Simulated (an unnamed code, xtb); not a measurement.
Stretching the Zn1–H2 bond in FHZn (SMILES [F][ZnH]) (multiplicity 1 held, fragments rigid). Energies count from the point at 1.505 Å.
Geometry at that point (charge 0, multiplicity 1):
```xyz
3

Zn     0.00000     0.00000    -0.35812
H      0.00000     0.00000    -1.86358
F      0.00000     0.00000     1.40080
```

R- and RO- levels are restricted; in cc, def2 and unpolarised 6-31G sets they are followed outwards from rest. U- levels take the lowest unrestricted solution at each point, which mixes spins at long bonds. Active spaces are followed from a long bond inwards. Levels need not reach the same state.

Frozen-core correlation.

The values were computed with the unnamed code (Gaussian basis) for Hartree–Fock, density functionals and correlated methods; xtb for the GFN methods. Each number belongs to the level named beside it. The GFN methods have no spin term and hold the electronic entropy of 300 K.

| level | energy at R = 4.817 Å (eV) |
|---|---|
| GFN2-xTB | 3.810 |
| R-HF/def2-TZVPP | 6.297 |
| R-B3LYP/def2-TZVPP | 5.057 |
| U-wB97X-V/def2-TZVPP | 3.652 |
| R-MP2/def2-TZVPP | 5.175 |
| R-CCSD/def2-TZVPP | 3.909 |
| R-CCSD(T)/def2-TZVPP | 3.168 |
| U-CCSD(T)/def2-TZVPP | ___ |
| SC-NEVPT2 on CASSCF(2,2)/def2-TZVPP | ___ |

At so long a bond restricted coupled cluster breaks down (CCSD tends to end too high, CCSD(T) to turn over), so the R-CCSD and R-CCSD(T) values show a failure of the method, not the bond's true energy.

Problem. What belongs in the gaps?

Solution. 
- U-CCSD(T)/def2-TZVPP, energy at R = 4.817 Å (eV): 3.541
- SC-NEVPT2 on CASSCF(2,2)/def2-TZVPP, energy at R = 4.817 Å (eV): 3.370

Doubts at one or more of the structures used: a restricted determinant that unrestricted orbitals would lower (R-HF/def2-TZVPP, R-B3LYP/def2-TZVPP, R-MP2/def2-TZVPP, R-CCSD/def2-TZVPP, R-CCSD(T)/def2-TZVPP); a spin-contaminated determinant (U-wB97X-V/def2-TZVPP, U-CCSD(T)/def2-TZVPP); other coupled-cluster roots lie near (R-CCSD/def2-TZVPP, R-CCSD(T)/def2-TZVPP); T1 above 0.05 (R-CCSD/def2-TZVPP, R-CCSD(T)/def2-TZVPP).

The unnamed code is an electronic-structure program.
